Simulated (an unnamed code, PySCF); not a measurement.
Molecule: TeCl, charge 1, multiplicity 1. SMILES: Cl[Te+]
Coordinates optimised at B3LYP-D3(BJ)/def2-TZVP (unnamed code):
```
Te
Cl 1 2.2422
```
Charge +1, spin multiplicity 1.

Quantity: vertical triplet-singlet gap (E(triplet) - E(singlet); each state is the SCF solution reached for its spin; for the singlet the Hartree-Fock reference is unstable and T1 is 0.024), in kcal/mol. Frozen core in correlated methods unless marked; unrestricted references for open shells; no spin-orbit coupling. Frozen are the shells of the preceding noble gas and the d and f shells that filled before the atom's block. Past Kr the def2 sets carry scalar-relativistic core potentials. CBS(X,Y): correlation extrapolated as X^-3; Hartree-Fock from the larger set.

CCSD(T)/CBS(def2-TZVPPD,def2-QZVPPD) (unnamed code) gives -23.1 kcal/mol.

Task: Another calculation gave -26.4 kcal/mol. Which level was it?
A. CAM-B3LYP/def2-TZVPD (unnamed code)
B. SVWN5/def2-TZVPD (unnamed code)
C. M06-2X/def2-TZVPD (PySCF)
D. r2SCAN/def2-TZVPD (unnamed code)

Result: A, CAM-B3LYP/def2-TZVPD (unnamed code). The others give -33.9 (M06-2X), -31.3 (r2SCAN), -23.0 (SVWN5) kcal/mol.
